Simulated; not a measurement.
Consider the redistribution: `COB(F)OC` + `C[SiH2]N` → `COB(N)OC` + `C[SiH2]F`.

Computed with an electronic-structure code on PBE0-D4/def2-TZVP structures; ΔE is electronic, products minus reactants. CCSD(T)/CBS is the MP2 limit (def2-TZVPP, def2-QZVPP) plus CCSD(T) − MP2 in def2-TZVPP, frozen cores. DFT in def2-TZVPP. B3LYP here is the variant with VWN-RPA as its local correlation; programs differ in this. HSE06 is defined as in plane-wave codes. Each species was taken in one conformer, which may not be the lowest.

`COB(F)OC`:

Z-matrix (Å, degrees):
```
C
O 1 1.414
H 1 1.093 2 111.2
H 1 1.090 2 107.4 3 119.5
H 1 1.093 2 111.2 3 -121.1
B 2 1.349 1 120.4 3 60.8
O 6 1.353 2 121.5 1 -0.0
F 6 1.335 2 117.2 1 -180.0
C 7 1.414 6 122.6 2 -180.0
H 9 1.091 7 111.8 6 -0.4
H 9 1.092 7 108.9 6 -121.2
H 9 1.092 7 108.9 6 120.4
```

`C[SiH2]N`:

Z-matrix (Å, degrees):
```
C
Si 1 1.871
H 1 1.093 2 111.2
H 1 1.094 2 110.5 3 119.8
H 1 1.093 2 111.2 3 -120.4
N 2 1.720 1 116.4 3 60.2
H 2 1.489 1 108.4 3 -179.4
H 2 1.489 1 108.4 3 -60.3
H 6 1.007 2 120.7 1 73.7
H 6 1.007 2 120.7 1 -73.5
```

`COB(N)OC`:

```xyz
14

C    -0.443    0.539    1.911
O    -0.538    0.374    0.521
B     0.450   -0.273   -0.180
N     1.607   -0.809    0.425
O     0.310   -0.408   -1.534
C    -0.827    0.110   -2.185
H    -1.330    1.075    2.251
H     0.441    1.126    2.188
H    -0.403   -0.426    2.430
H     2.307   -1.275   -0.122
H     1.806   -0.764    1.406
H    -1.747   -0.350   -1.812
H    -0.907    1.192   -2.051
H    -0.727   -0.110   -3.249
```

`C[SiH2]F`:

Z-matrix (Å, degrees):
```
C
Si 1 1.853
H 1 1.094 2 110.1
H 1 1.092 2 111.0 3 -119.6
H 1 1.092 2 111.1 3 119.7
F 2 1.604 1 109.4 3 179.8
H 2 1.485 1 111.5 3 61.3
H 2 1.485 1 111.5 3 -61.7
```

| level | ΔE (kcal/mol) | difference from CCSD(T)/CBS |
| --- | --- | --- |
| r2SCAN-D4 | -9.7 | 0.4 |
| B97M-V | -9.5 | 0.6 |
| r2SCAN0-D4 | -9.6 | 0.5 |
| HSE06-D4 | -9.3 | 0.8 |
| BHLYP-D4 | -9.8 | 0.3 |
| ωB97X-V | -9.7 | 0.4 |
| ωB97M-V | -9.7 | 0.4 |
| PBE | -9.2 | 0.9 |
| B3LYP | -9.6 | 0.5 |
| HSE06 | -9.2 | 0.9 |
| BHLYP | -9.7 | 0.4 |
| LC-ωPBE | -9.6 | 0.5 |
| CCSD(T)/def2-SVP | -7.1 | 3.0 |
| SCS-MP2/def2-QZVPP | -10.3 | -0.2 |
| HF/CBS(def2) | -9.3 | 0.8 |
| MP2/CBS(def2) | -10.7 | -0.6 |
| CCSD(T)/CBS | -10.1 | 0 |

Largest T1 diagnostic among the species: 0.012.

Leaving LDA and LC-ωPBE aside and taking each functional with its dispersion term where it has one, the values, not all of them listed here, spread over 0.7 kcal/mol, from CAM-B3LYP-D4 to HSE06-D4. At CCSD(T), def2-SVP lies +3.0 kcal/mol from the extrapolated value and def2-TZVPP +0.6 kcal/mol.

CCSD(T)/CBS has its own doubt, a few kJ/mol and more with outer-core shells, so smaller differences from it don't rank the levels.

Wall times of runs on species here (8 to 14 atoms): LC-wPBE/def2-TZVPP single point, 1.9 s on 8 threads; CAM-B3LYP-D4/def2-TZVPP single point (4 runs), 2 to 4.1 s each on 2 to 8 threads; r2SCAN-D4/def2-TZVPP single point (4 runs), 3.3 to 4.6 s each on 2 to 8 threads; wB97X-V/def2-TZVPP single point (4 runs), 5.5 to 8 s each on 2 to 8 threads; MP2/def2-QZVPP single point (4 runs), 11 to 29 s each on 2 to 8 threads; CCSD(T)/def2-TZVPP single point (4 runs), 1.9 s to 4.2 min each on 2 to 8 threads, plus one NVIDIA H100 GPU for one of the runs. They ran on AMD EPYC 7R13 or Arm Neoverse V1 (where recorded). Some hosts and some GPUs were shared, and the program was a development build.
